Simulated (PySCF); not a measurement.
## ECD: SMILES N#CC[C@@H]1SC[C@@H]1[S-], [C$_{5}$H$_{6}$NS$_{2}$]-, charge -1

Cartesian coordinates in Å; atom numbers follow the order of the lines, from 1:
```xyz
14

N     3.6820   -0.3850    0.2561
C     2.6127   -0.0848   -0.0405
C     1.2832    0.2752   -0.3971
C     0.2293   -0.5283    0.3601
S    -0.7298   -1.6696   -0.7118
C    -1.8648   -0.2510   -0.4893
C    -1.0462    0.3027    0.6824
S    -0.8552    2.0665    0.7113
H     1.0687    1.3362   -0.1243
H     1.1518    0.1759   -1.4782
H     0.6653   -1.0467    1.2170
H    -1.8347    0.3968   -1.3653
H    -2.8915   -0.5467   -0.2764
H    -1.4715   -0.0417    1.6337
```

Total charge -1.

Method: PySCF, TDDFT wB97X-D/aug-cc-pVDZ circular dichroism and optical rotation, one conformer, gas phase. Geometry: GFN2-xTB.

The molecule is flexible and this is one conformer; a measurement averages over conformers. For a gas-phase anion, states above the detachment energy (about 3.0 eV, taken as minus the energy of the highest occupied orbital) lie in the continuum and depend on the basis.

What are the CIP labels of the stereocentres?

C4 S, C7 S.

List the lowest 16 singlet excitations with oscillator and rotatory strengths.

Rotatory strengths R in 10⁻⁴⁰ esu² cm², velocity form and length form (origin at the centre of mass); f in length form.
```
state  E (eV)  λ (nm)      f  R (velocity)  R (length)                                    main
    1    3.67     338  0.036         +11.4       +11.1        HOMO→LUMO 0.61, HOMO→LUMO+3 0.21
    2    3.84     323  0.048         -17.3       -16.4    HOMO−1→LUMO 0.64, HOMO−1→LUMO+3 0.19
    3    3.99     311  0.018         -15.5       -16.2      HOMO→LUMO+1 0.40, HOMO→LUMO+2 0.38
    4    4.10     302  0.015         +17.6       +18.7        HOMO→LUMO+1 0.26, HOMO→LUMO 0.16
    5    4.14     299  0.011          -3.3        -3.0  HOMO−1→LUMO+2 0.41, HOMO−1→LUMO+1 0.37
    6    4.28     289  0.014         -10.2       -10.2    HOMO−1→LUMO+1 0.28, HOMO−1→LUMO 0.19
    7    4.34     286  0.009          +7.4        +6.7      HOMO→LUMO+2 0.23, HOMO→LUMO+5 0.20
    8    4.48     277  0.023         -11.6       -12.2  HOMO−1→LUMO+2 0.24, HOMO−1→LUMO+5 0.20
    9    4.62     269  0.005          -0.2        -0.9      HOMO→LUMO+6 0.22, HOMO→LUMO+4 0.16
   10    4.70     264  0.012         -16.0       -15.8  HOMO−2→LUMO+6 0.14, HOMO−1→LUMO+6 0.14
   11    4.75     261  0.005          -4.2        -1.9      HOMO→LUMO+4 0.27, HOMO→LUMO+7 0.26
   12    4.76     260  0.007         +25.4       +25.7  HOMO−1→LUMO+4 0.13, HOMO−2→LUMO+7 0.13
   13    4.79     259  0.005          -8.6        -8.5      HOMO→LUMO+4 0.34, HOMO→LUMO+3 0.30
   14    4.91     252  0.011          +0.1        +0.5  HOMO−1→LUMO+4 0.65, HOMO−1→LUMO+3 0.13
   15    4.94     251  0.043         +11.2       +11.4  HOMO−1→LUMO+7 0.23, HOMO−1→LUMO+6 0.19
   16    4.97     250  0.018         +14.1       +14.6      HOMO→LUMO+5 0.26, HOMO→LUMO+7 0.19
```

Among the states computed, the strongest CD band (largest |R|) is state 12. The largest dissymmetry factor in size, g = 4R/(D+G), with D and G the electric and magnetic dipole strengths, is +0.026 for state 12 (velocity form, f = 0.007), among bands with |R| over 0.5. The mirror image has the same energies and oscillator strengths and all R with the opposite sign.

The PySCF run behind this (14 atoms in its input) needed 2.9 min of wall time on one thread of Arm Neoverse V1, with a peak memory of 1.1 GiB. The host was shared with other jobs.
